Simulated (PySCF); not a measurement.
# Heavy-atom effects in `C[Te]C`, C2H6Te

Geometry:
```tsv
atom	x (Å)	y (Å)	z (Å)
C1	-1.559	0.087	0.098
Te2	-0.096	-1.381	-0.480
C3	1.574	-0.080	-0.096
H4	-1.436	0.992	-0.510
H5	-2.552	-0.343	-0.090
H6	-1.458	0.324	1.165
H7	2.483	-0.600	-0.426
H8	1.455	0.847	-0.671
H9	1.644	0.137	0.977
```

Level of theory for the GIAO shieldings: PBE0/pcJ-1 (dyall-v2z on Te), isolated molecule, finite nuclei, structure from PBE0-D3(BJ)/def2-SVP (PySCF integrals, density fitting).

Equivalent atoms are averaged.

Isotropic shieldings, Schrödinger Hamiltonian:
```tsv
atoms	σ (ppm)
Te2	2893
C1/C3	184.9
H4/H5/H6/H7/H8/H9	30.09
```

Q: Give the shieldings of the two-component calculation and the changes.

A: 
```json
{"atoms": "Te2", "place against the nearest atom past Zn": "itself", "scalar change": "-97", "spin change": "+1151", "σ, full (ppm)": "3947"}
{"atoms": "C1/C3", "place against the nearest atom past Zn": "bonded", "scalar change": "-3.6", "spin change": "+27.5", "σ, full (ppm)": "208.7"}
{"atoms": "H4/H5/H6/H7/H8/H9", "place against the nearest atom past Zn": "2 bonds away", "scalar change": "-0.07", "spin change": "-0.63", "σ, full (ppm)": "29.39"}
```

Scalar change: spin-free X2C less non-relativistic. Spin change: spin–orbit X2C less spin-free X2C; at a heavy nucleus it also holds the spin-dependent field terms, which shield all compounds of the element alike (a few ppm at F already). Among H and C the largest spin change is at C1/C3 (bonded): shielded by 27.5 ppm, so its chemical shift falls against a spin-free estimate.

Q: How much does spin–orbit coupling lower the total energy, and what happens to the HOMO–LUMO gap?

A: With screened-nuclear spin–orbit coupling the energy falls by 29.6 eV, nearly all of it in the cores of the heavy atoms; the gap stays at 5.33 eV.

Cost: 3 timed runs behind this (PBE0/pcJ-1 Te:dyall-v2z NMR shielding; inputs of 9 atoms) took 18 to 61 s of wall time each, on one thread of Intel Xeon 6975P-C. The hosts were shared with other jobs.
